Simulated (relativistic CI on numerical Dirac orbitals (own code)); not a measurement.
# Level scheme of Fl¹²⁺

These numbers are calculated, not measured: Dirac-Coulomb-Breit CI, separate exchange-only KLI orbitals for each configuration, model QED (radiative potential, 1s self-energy scaled to tabulated hydrogen-like ionisation energies up to Z = 110 and extrapolated), unscaled Slater integrals (own radial code, finite nucleus).

Configuration list (outside the closed core [Xe] 4f14 5d10): 5f14 6s2 6p6 6d2, 5f14 6s2 6p6 6d 7s, 5f14 6s2 6p6 7s2, 5f14 6s2 6p6 6d 6f, 5f14 6s2 6p5 6d3, 5f14 6s2 6p6 6d 7p, 5f14 6s2 6p6 7s 7p, 5f14 6s2 6p6 6f2, 5f14 6s2 6p6 6f 7s, 5f14 6s2 6p6 6d 6g, 5f14 6s2 6p6 5g2, 5f14 6s2 6p6 5g 7s, 5f14 6s2 6p6 7p2, 5f14 6s2 6p6 6d 5g, 5f14 6s2 6p6 6d 7d, 5f14 6s2 6p6 6f 7p, 5f14 6s2 6p5 6d2 6f, 5f14 6s2 6p6 6d 8s, 5f14 6s2 6p6 5g 7p, 5f14 6s 6p6 6d3, 5f14 6s2 6p6 6g 7s, 5f14 6s2 6p6 6g2, 5f13 6s2 6p6 6d3, 5f14 6s2 6p5 6d2 7s, 5f14 6s2 6p6 6d 8p, 5f14 6s2 6p6 5g 6f, 5f13 6s2 6p6 6d2 5g, 5f14 6s2 6p6 6d 7f, 5f14 6s2 6p5 6d2 6g, 5f14 6s2 6p6 6g 7p. Double excitations out of closed p, d and f shells are left out; levels of such configurations are missing from the list, as are those of other unlisted configurations, and high levels can miss mixing partners. These lack a partner that the ground configuration has and come out too high: 5f14 6s2 6p5 6d2 6f, 5f14 6s2 6p5 6d2 7s, 5f13 6s2 6p6 6d2 5g, 5f14 6s2 6p5 6d2 6g.

The lowest level is 5f14 6s2 6p6 6d2 3F_2, with 76 % of that term; Hund's rules for 5f14 6s2 6p6 6d2 give 3F with J = 2, in agreement.

```csv
No.,Configuration,Term,J,E (eV),%,Next component (%),jj configuration (%)
1,5f14 6s2 6p6 6d2,3F,2,0.0000,76,21 1D,6d3/2^2 (98)
2,5f14 6s2 6p6 6d2,3P,0,3.0303,75,24 1S,6d3/2^2 (96)
3,5f14 6s2 6p6 6d2,3F,3,5.8129,99,1 5f14 6s2 6p5 6d2 6f 3F,6d3/2 6d5/2 (99)
4,5f14 6s2 6p6 6d2,3P,2,7.2219,47,33 1D,6d3/2 6d5/2 (98)
5,5f14 6s2 6p6 6d2,1G,4,7.6465,61,38 3F,6d3/2 6d5/2 (95)
6,5f14 6s2 6p6 6d2,3P,1,7.7625,99,1 5f14 6s2 6p5 6d2 6f 3P,6d3/2 6d5/2 (99)
7,5f14 6s2 6p6 6d2,3F,4,12.8349,62,38 1G,6d5/2^2 (95)
8,5f14 6s2 6p6 6d2,3P,2,13.7681,49,44 1D,6d5/2^2 (98)
9,5f14 6s2 6p6 6d2,1S,0,17.4713,75,24 3P,6d5/2^2 (96)
10,5f14 6s2 6p6 6d 7s,3D,1,27.8607,100,,6d3/2 7s (100)
11,5f14 6s2 6p6 6d 7s,3D,2,28.4258,72,27 1D,6d3/2 7s (98)
12,5f14 6s2 6p6 6d 7s,3D,3,34.1548,100,,6d5/2 7s (100)
13,5f14 6s2 6p6 6d 7s,1D,2,35.4958,71,28 3D,6d5/2 7s (98)
14,5f14 6s2 6p6 6d 7p,3F°,2,43.6987,72,21 1D°,6d3/2 7p1/2 (98)
15,5f14 6s2 6p6 6d 7p,3D°,1,44.7593,53,29 1P°,6d3/2 7p1/2 (97)
16,5f14 6s2 6p6 6d 7p,3P°,2,50.6185,42,38 3D°,6d5/2 7p1/2 (97)
17,5f14 6s2 6p6 6d 7p,3F°,3,50.9295,46,28 1F°,6d5/2 7p1/2 (97)
18,5f14 6s2 6p5 6d3,3D°,2,55.4703,25,24 5F°,6p3/2^3 6d3/2^3 (91)
19,5f14 6s2 6p5 6d3,5D°,1,55.9945,36,21 5F°,6p3/2^3 6d3/2^3 (84)
20,5f14 6s2 6p6 7s2,1S,0,56.4307,99,1 5f14 6s2 6p6 7p2 1S,closed (99)
21,5f14 6s2 6p5 6d3,5D°,0,56.7125,66,31 3P°,6p3/2^3 6d3/2^3 (87)
22,5f14 6s2 6p5 6d3,3F°,3,57.5193,23,17 5G°,6p3/2^3 6d3/2^3 (88)
23,5f14 6s2 6p5 6d3,5F°,3,59.9023,32,30 5D°,6p3/2^3 6d3/2^2 6d5/2 (88)
24,5f14 6s2 6p5 6d3,5S°,2,60.5833,33,19 5P°,6p3/2^3 6d3/2^2 6d5/2 (90)
25,5f14 6s2 6p5 6d3,5F°,4,60.8888,34,29 5G°,6p3/2^3 6d3/2^2 6d5/2 (90)
26,5f14 6s2 6p5 6d3,3F°,2,61.4349,43,30 5D°,6p3/2^3 6d3/2^2 6d5/2 (89)
27,5f14 6s2 6p5 6d3,3D°,1,61.9081,38,38 5D°,6p3/2^3 6d3/2^2 6d5/2 (93)
28,5f14 6s2 6p5 6d3,3G°,3,62.0367,43,22 3F°,6p3/2^3 6d3/2^2 6d5/2 (77)
29,5f14 6s2 6p5 6d3,3G°,5,62.2156,26,26 5G°,6p3/2^3 6d3/2^2 6d5/2 (87)
30,5f14 6s2 6p5 6d3,3F°,4,62.2183,28,18 1G°,6p3/2^3 6d3/2^2 6d5/2 (87)
31,5f14 6s2 6p6 6d 7p,3D°,2,62.3966,47,23 1D°,6d3/2 7p3/2 (96)
32,5f14 6s2 6p5 6d3,3P°,0,62.6407,48,27 1S°,6p3/2^3 6d3/2^2 6d5/2 (83)
33,5f14 6s2 6p5 6d3,3H°,6,62.9680,45,21 5G°,6p3/2^3 6d3/2^2 6d5/2 (94)
34,5f14 6s2 6p6 6d 7p,3F°,3,63.0557,39,26 1F°,6d3/2 7p3/2 (72)
35,5f14 6s2 6p6 6d 7p,3P°,1,63.2121,51,36 3D°,6d3/2 7p3/2 (96)
36,5f14 6s2 6p5 6d3,3G°,3,63.4877,24,23 5f14 6s2 6p6 6d 6f 3G°,6p3/2^3 6d3/2^2 6d5/2 (42)
37,5f14 6s2 6p5 6d3,3G°,4,63.6612,30,17 5D°,6p3/2^3 6d3/2^2 6d5/2 (86)
38,5f14 6s2 6p5 6d3,3S°,1,63.7151,33,26 3P°,6p3/2^3 6d3/2^2 6d5/2 (88)
39,5f14 6s2 6p6 6d 7p,3P°,0,63.8317,98,1 5f14 6s2 6p6 7s 7p 3P°,6d3/2 7p3/2 (98)
40,5f14 6s2 6p5 6d3,3D°,2,63.9653,30,26 1D°,6p3/2^3 6d3/2^2 6d5/2 (90)
41,5f14 6s2 6p5 6d3,3G°,3,64.0406,29,19 5D°,6p3/2^3 6d3/2^2 6d5/2 (90)
42,5f14 6s2 6p6 6d 6f,3F°,2,64.1865,39,23 1D°,6d3/2 6f5/2 (66)
43,5f14 6s2 6p6 6d 6f,3H°,4,65.2832,66,12 1G°,6d3/2 6f5/2 (81)
44,5f14 6s2 6p5 6d3,3G°,5,65.4691,35,26 1H°,6p3/2^3 6d3/2^2 6d5/2 (90)
45,5f14 6s2 6p5 6d3,5D°,4,65.9946,29,23 3G°,6p3/2^3 6d3/2^2 6d5/2 (51)
```

Energies count from the lowest computed level; ° marks odd parity. Filled j subshells are mostly left out of the jj labels.

The mean weight of the leading LS term, summed over parents, in these 45 levels is 53 %, and that of the leading jj configuration (from the same eigenvectors) 90 %, so jj coupling describes them better and the LS labels are nominal.

At this charge energies of transitions that change n are usually good to better than 1 %, and those within a shell (Δn = 0) to a few per cent. Terms inside the open d or f shell come out 10 to 20 % too wide with unscaled integrals. Levels and lines within the n = 5 or 6 shells can be off by up to 10 % or somewhat more, and those that change n by about 2 %, since core polarisation is missing.

LS names give the leading component of a level, which can be under half, so a name can repeat, a term be missing and a line seem to break the LS rules.

Cost: the run behind this needed 5.9 s (wall time) on one thread of Arm Neoverse V2. The host was shared with other jobs, which can slow a run.
